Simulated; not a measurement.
Computed with an electronic-structure code on PBE0-D4/def2-TZVP structures; ΔE is electronic, products minus reactants. CBS: MP2 limit from def2 TZ/QZ plus the TZ coupled-cluster correction, frozen cores. Functionals use def2-TZVPP. B3LYP here is the variant with VWN-RPA as its local correlation; programs differ in this. For Ga outer-core shells are correlated without core-valence functions, which leaves a few kJ/mol of doubt a bond. Scalar relativity is left out up to krypton. One conformer a species, not always the lowest. Close contacts that the SMILES don't draw, and that count in the energies: H···Ga 2.00 Å in `CB/N=[CH]\[GaH2]`.

`CC[NH][GaH2]` + `C=NBC` → `CB/N=[CH]\[GaH2]` + `CCN`  (formal exchange of groups at a Ga–N bond)

**Question.** Is it downhill or uphill in electronic energy at CCSD(T)/CBS, and by how much? (Estimate.)

**Answer.** The program gave: Uphill: ΔE = +27.9 kcal/mol.

**Question.** What do these levels give: LDA (SPW92), ωB97M-V, PBE-QIDH, PBE0, B3LYP, r2SCAN0? (Best estimate.)

**Answer.** The calculation gave: LDA (SPW92) 31.9, ωB97M-V 27.0, PBE-QIDH 27.1, PBE0 28.2, B3LYP 30.8, r2SCAN0 27.8 kcal/mol.

Largest T1 diagnostic among the species: 0.014.

Leaving LDA and LC-ωPBE aside and taking each functional with its dispersion term where it has one, the values, not all of them listed here, spread over 4.8 kcal/mol, from ωB97M-V to BLYP-D4. LDA lies +1.6 kcal/mol from PBE without D4. From PBE to PBE0 (25 % exact exchange), in def2-TZVPP and without D4, ΔE moves by −2.1 kcal/mol.

Wall times of runs on species here (10 to 12 atoms): BLYP-D4/def2-TZVPP single point (4 runs), 0.95 to 4 s each; LC-wPBE/def2-TZVPP single point (3 runs), 1.4 to 5.5 s each; PBE0-D4/def2-TZVP relaxation (4 runs), 7.5 s to 2.2 min each; PBE0-D4/def2-TZVP vibrational analysis (4 runs), 47 s to 5.7 min each. They ran on 2 to 4 threads of various Arm Neoverse and Intel Xeon processors (where recorded). Some hosts were shared, and the program was a development build.
